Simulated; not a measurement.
trans-NiH2(NCMe)2 (C₄H₈N₂Ni). The state is a singlet with charge 0. Geometry PBE0-D4/def2-SVP, basis def2-TZVP.

Cartesian coordinates in Å:
```
C -1.656 2.423 -0.227
C -2.471 3.615 -0.337
C 1.656 -2.423 0.227
C 2.470 -3.615 0.340
N -1.006 1.471 -0.139
N 1.006 -1.471 0.137
Ni 0.000 0.000 -0.001
H -0.414 -0.146 1.461
H -3.459 3.355 -0.745
H -1.996 4.343 -1.011
H -2.610 4.081 0.650
H 0.413 0.145 -1.463
H 3.503 -3.337 0.597
H 2.484 -4.163 -0.614
H 2.079 -4.277 1.126
```

```tsv
run	HOMO (eV)	LUMO (eV)
A	-3.81	-0.94
B	-3.94	-0.83
C	-6.43	1.07
D	-5.24	-0.05
E	-3.90	-1.06
```

No other spin state of charge 0 was run. Another isomer (singlet) lies 0.35 eV lower at PBE0-D4/def2-TZVP; other spin states weren't run for this one.

The runs used BLYP, CAM-B3LYP, PBE, PBE0, r2SCAN. Estimate which is which.

A BLYP (0 % exact exchange); B r2SCAN (0 % exact exchange); C CAM-B3LYP (range-separated); D PBE0 (25 % exact exchange); E PBE (0 % exact exchange). Exact exchange lowers occupied and raises empty levels; among semilocal functionals meta-GGAs tend to open the gap a little, and such runs are hard to tell apart. The gap grows from 2.84 eV (PBE) to 7.50 eV (CAM-B3LYP). The restricted singlet is unstable towards broken spin symmetry in Hartree–Fock (as tested in another run); at BLYP-D4/def2-TZVP, r2SCAN-D4/def2-TZVP, CAM-B3LYP-D4/def2-TZVP, PBE0-D4/def2-TZVP and others this wasn't settled.

Cost: 5 timed runs behind this (inputs of 15 atoms) took 3.8 to 8 s of wall time each (median 7.5 s), on 4 threads of Arm Neoverse V1. Among them: BLYP-D4/def2-TZVP single point, 3.8 s; CAM-B3LYP-D4/def2-TZVP single point, 7.5 s; PBE0-D4/def2-TZVP single point, 7.5 s; r2SCAN-D4/def2-TZVP single point, 8 s. This isn't a like-for-like benchmark. The hosts were shared with other jobs. The program was a development build.
